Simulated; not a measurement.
C2H9NOSi, SMILES `COCN[SiH3]`. The species carries charge 0 and has multiplicity 1.

Z-matrix (Å, degrees):
```
C
O 1 1.401
H 1 1.100 2 111.3
H 1 1.090 2 107.4 3 119.0
H 1 1.097 2 112.1 3 -121.9
C 2 1.410 1 113.4 3 56.8
N 6 1.430 2 115.5 1 66.6
H 6 1.093 2 104.4 1 -173.1
H 6 1.099 2 109.6 1 -56.8
Si 7 1.727 6 122.4 2 64.2
H 7 1.007 6 114.6 2 -91.0
H 10 1.491 7 115.4 6 -74.7
H 10 1.486 7 107.3 6 165.3
H 10 1.486 7 107.4 6 45.8
```

(1) List the harmonic frequencies (cm⁻¹, unscaled) at PBE0-D4/def2-TZVP. (An estimate is asked.)

(2) Is this a minimum?

(3) Give the ideal-gas thermochemistry at 298.15 K and 1 bar (rigid rotor, harmonic oscillator; point group C1, symmetry number 1).

(4) And at 400, 500, 600, 800 and 1000 K?

(5) Rotational constants (cm⁻¹)?

Answers

(1) The calculation gave: 56, 116, 135, 202, 242, 388, 428, 569, 693, 712, 788, 917, 947, 969, 975, 1065, 1128, 1175, 1176, 1213, 1321, 1411, 1424, 1466, 1481, 1488, 1504, 2195, 2225, 2232, 2988, 3005, 3049, 3099, 3139, 3631.

(2) Yes, all 36 modes are real.

(3) Zero-point energy 296.4 kJ/mol; H(298) − E = 318.6 kJ/mol; entropy 354.3 J/(mol·K), of which translation 165.1, rotation 111.6, vibration 77.6; G(298) − E = 212.9 kJ/mol. Modes under 100 cm⁻¹ are hindered rotations or soft bends, so the harmonic entropy is rough.

(4) 
```
T (K)  H − E (kJ/mol)  S (J/mol/K)  G − E (kJ/mol)
  400           331.7        392.0           174.9
  500           347.3        426.6           134.0
  600           365.2        459.2            89.6
  800           406.6        518.5            -8.3
 1000           453.7        571.0          -117.3
```

(5) 0.2712, 0.06951, 0.06495.

Wall-clock times of runs on this molecule (14 atoms): PBE0-D4/def2-TZVP relaxation, 50 s; PBE0-D4/def2-TZVP vibrational analysis, 83 s. They ran on 4 threads of AMD EPYC 9R45. The hosts were shared with other jobs. The program was a development build.
